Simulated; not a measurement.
Someone proposes this structure and relaxes it. Cl2H2O2Ti (intended: SMILES [OH][Ti]([OH])([Cl])[Cl]), torsions set: H6-O1-Ti2-Cl4 = 60 deg, Cl4-Ti2-O3-H7 = 0 deg.

```xyz
7

O     -0.1980    -1.4359    -1.2163
Ti     0.0863     0.2668    -0.2769
O     -1.2174     0.4333     1.1844
Cl     2.2496     0.3200     0.6008
Cl    -0.1925     2.0371    -1.7741
H     -0.0644    -2.1274    -0.5202
H     -0.6638     0.5060     2.0022
```
Charge 0, spin multiplicity 1.

**Question.** Describe the outcome of relaxing it with PBE0/def2-TZVP, restricted.

**Answer.** After 17 energy evaluations the energy has fallen by 30.9 kcal/mol and the intended bonds are there. The end point (Cs): minimum. The set torsions now read 120, 59°.

Final geometry:
```xyz
7

O      0.0557    -1.3667    -1.0131
Ti     0.2510     0.1901    -0.1967
O     -0.8048     0.2362     1.2102
Cl     2.3359     0.4485     0.4574
Cl    -0.2872     1.8339    -1.5568
H     -0.4847    -2.1407    -0.8415
H     -1.0660     0.7986     1.9404
```

Bonds are judged by distance (1.2 times the sum of covalent radii, 1.32 for bridging hydrogen, 1.5 where pieces are held stiffly; atoms across a flat four-ring of two O, N, S or halogen bridges, and doubly bridged s-block atoms, are not joined).
